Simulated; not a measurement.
What each rung costs, and what it gives

Saddle point of C2H6BF, singlet (C₂H₆BF ([CH3][B]([CH3])[F]) → C₂H₅B ([CH2][B][CH3]) + HF; bonds formed: F2–H4; bonds broken: B1–F2, C3–H4), PBE0-D4/def2-TZVP structure:

B1  (-0.022, 0.145, -0.027)
F2  (1.547, 0.195, -0.872)
C3  (-0.828, 0.416, -1.171)
H4  (0.713, -0.091, -1.456)
C5  (0.210, -0.377, 1.397)
H6  (-1.858, 0.076, -1.210)
H7  (-0.564, 1.115, -1.960)
H8  (0.779, -1.309, 1.418)
H9  (-0.746, -0.534, 1.901)
H10  (0.769, 0.364, 1.978)
(Å)

Barriers are electronic and count from the start structure reached by relaxing down the imaginary mode.

Program: an electronic-structure code. Basis: as named in each row. Cores are frozen in the correlated methods. B3LYP uses VWN-RPA correlation. Extrapolation: Hartree–Fock as exp(−7.88 √X), correlation as X^−2.97.

Times are rough, for one single point on 4 threads of a shared host (Intel Xeon Platinum 8375C).

The estimate by CCSD(T) at an estimated basis limit (MP2 extrapolated from triple and quadruple zeta, plus CCSD(T) − MP2 in triple zeta) is 3.721 eV.

| method | basis | time (s) | barrier (eV) | method less estimate |
| --- | --- | --- | --- | --- |
| HF | STO-3G | under 1 | 6.118 | 2.397 |
| PBE-D4 | STO-3G | under 1 | 4.507 | 0.786 |
| SPW92 | def2-SVP | under 1 | 3.339 | -0.382 |
| B3LYP-D4 | 6-31G | under 1 | 3.793 | 0.072 |
| PBE-D4 | def2-SVP | under 1 | 3.444 | -0.277 |
| PBE0-D4 | def2-SVP | under 1 | 3.704 | -0.017 |
| SPW92 | def2-TZVPP | under 1 | 3.247 | -0.474 |
| PBE-D4 | def2-TZVPP | under 1 | 3.365 | -0.355 |
| BLYP-D4 | def2-TZVPP | 1 | 3.449 | -0.271 |
| B3LYP-D4 | def2-TZVPP | 1 | 3.654 | -0.067 |
| BHLYP-D4 | def2-TZVPP | 1 | 3.947 | 0.226 |
| PBE0-D4 | def2-TZVPP | 1 | 3.626 | -0.095 |
| CAM-B3LYP-D4 | def2-TZVPP | 1 | 3.738 | 0.017 |
| wB97M-V | def2-SVP | 2 | 3.721 | 0.001 |
| CCSD(T) | def2-SVP | 2 | 3.895 | 0.174 |
| r2SCAN-D4 | def2-TZVPP | 2 | 3.575 | -0.145 |
| r2SCAN0-D4 | def2-TZVPP | 2 | 3.742 | 0.022 |
| B2PLYP | def2-TZVPP | 2 | 3.703 | -0.017 |
| PBE-QIDH | def2-TZVPP | 2 | 3.782 | 0.061 |
| RPA on PBE | def2-TZVPP | 2 | 3.690 | -0.031 |
| wB97X-V | def2-TZVPP | 3 | 3.761 | 0.040 |
| wB97M-V | def2-TZVPP | 3 | 3.644 | -0.077 |
| B97M-V | def2-TZVPP | 3 | 3.734 | 0.014 |
| MP2 | def2-QZVPP | 9 | 3.687 | -0.034 |
| CCSD(T) | def2-TZVPP | 24 | 3.735 | 0.015 |

All methods are single points on the PBE0-D4 structures.

T1 diagnostic: at most 0.014.

Labels in which every atom is bracketed show which atoms are joined, not bond orders.
